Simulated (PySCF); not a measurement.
Theory: delta-SCF UKS SCAN, pcX-2 on the ionised atom, pcseg-1 elsewhere, spin-free X2C (PySCF 2.14.0). Geometries: PBE0-D3(BJ)/def2-SVP; isolated species, one conformer each. Values against the vacuum level.

**Question.** Rank by computed C 1s binding energy, lowest first.
A. C3 in `[CH3:1][C:2]#[C:3][SiH2:4][SiH3:5]`
B. C5 in `[CH2:1]=[CH:2][C:3](=[NH:4])[CH:5]=[CH2:6]`
C. C1 in `[CH3:1]/[CH:2]=[CH:3]/[CH2:4][C:5]#[N:6]`
D. C6 in `[H]/[N:2]=[CH:3]/[C@:4]12[CH2:5][C@H:6]1[CH2:7]2`

**Answer.** A (289.56 eV), B (290.64 eV), D (290.92 eV), C (291.18 eV).

The highest is bonded to C and 3 H, the lowest to C (triple bond) and Si; the range is 1.62 eV.

1 of these hole states is spin-contaminated (⟨S²⟩ 0.87, against 0.75; counted from 0.85) and less certain.

Timing: 4 timed runs behind this (inputs of 13 atoms) took 38 to 84 s of wall time each, on one thread of Arm Neoverse N1 or Intel Xeon Platinum 8375C (where recorded). Some hosts were shared with other jobs.
